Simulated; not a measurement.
Harmonic frequencies (cm⁻¹) at PBE0-D4/def2-TZVP from the program: 82, 106, 132, 139, 167, 196, 205, 246, 320, 367, 530, 544, 594, 604, 665, 673, 697, 716, 734, 826, 1220, 1221, 1442, 1446, 1450, 1453, 1605, 3024, 3029, 3099, 3102, 3103, 3111, 3636, 3875, 3974.

Each molecule was computed in one conformer, which needn't be the lowest.

(1) Which molecule is it?
A. `[CH3][Al-]([CH3])([OH])[OH2+]`
B. `[BH3-][O+](C)C`
C. `C[NH+](C)[GaH3-]`
D. `[BH3-][O+]([SiH3])[SiH3]`

Results:

(1) A.

Wall-clock times of runs on species here: PBE0-D4/def2-TZVP vibrational analysis (4 runs), 1.7 to 5.8 min each. They ran on 4 threads of Arm Neoverse V2 or Intel Xeon at 2.6 GHz (where recorded). Some shared hosts; development build.
